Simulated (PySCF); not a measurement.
Al2H8N2, neutral, multiplicity 1. Atoms are numbered in the order given.

```xyz
12

Al     0.0000     0.0000    -1.4227
Al     0.0000     0.0000     1.4227
N      0.0000    -1.3629     0.0000
H      0.8169    -1.9749     0.0000
H     -0.8169    -1.9749     0.0000
H     -1.4053     0.0000    -2.1772
H      1.4053     0.0000    -2.1772
N      0.0000     1.3629     0.0000
H      0.8169     1.9749     0.0000
H     -0.8169     1.9749     0.0000
H     -1.4053     0.0000     2.1772
H      1.4053     0.0000     2.1772
```

Geometry: PBE0-D3(BJ)/def2-SVP. The isomer is the one that the SMILES or the coordinates give; other isomers of the formula were not compared.

Calculation: TDDFT-PBE/def2-SVPD (PySCF).

Vertical excitations. Gas-phase values at a fixed geometry. State labels are in the subgroup D2h.

Computed excitation energies, oscillator strengths and character:
```csv
state,symmetry,energy (eV),λ (nm),f,main pairs
S1,B1g,5.77,215,0.000,HOMO→LUMO 100 %
S2,Au,5.79,214,0.000,HOMO−1→LUMO 100 %
S3,B3g,5.86,212,0.000,HOMO−2→LUMO 100 %
S4,B2g,5.91,210,0.000,HOMO−1→LUMO+1 100 %
S5,B3u,5.92,209,0.040,HOMO→LUMO+1 100 %
S6,B1u,6.11,203,0.019,HOMO−2→LUMO+1 98 %
S7,B2g,7.08,175,0.000,"HOMO−1→LUMO+2 68 %, HOMO→LUMO+4 29 %"
S8,B3u,7.09,175,0.032,"HOMO→LUMO+2 66 %, HOMO−1→LUMO+4 31 %"
S9,Au,7.14,174,0.000,HOMO→LUMO+3 100 %
S10,B1g,7.16,173,0.000,HOMO−1→LUMO+3 100 %
T1,B1g,5.56,223,0,HOMO→LUMO 99 %
T2,Au,5.57,222,0,HOMO−1→LUMO 98 %
T3,B3g,5.69,218,0,HOMO−2→LUMO 99 %
T4,B3u,5.77,215,0,HOMO→LUMO+1 99 %
```
Triplets are in the Tamm–Dancoff approximation, which puts them higher than full response would, so one can lie above its singlet here.
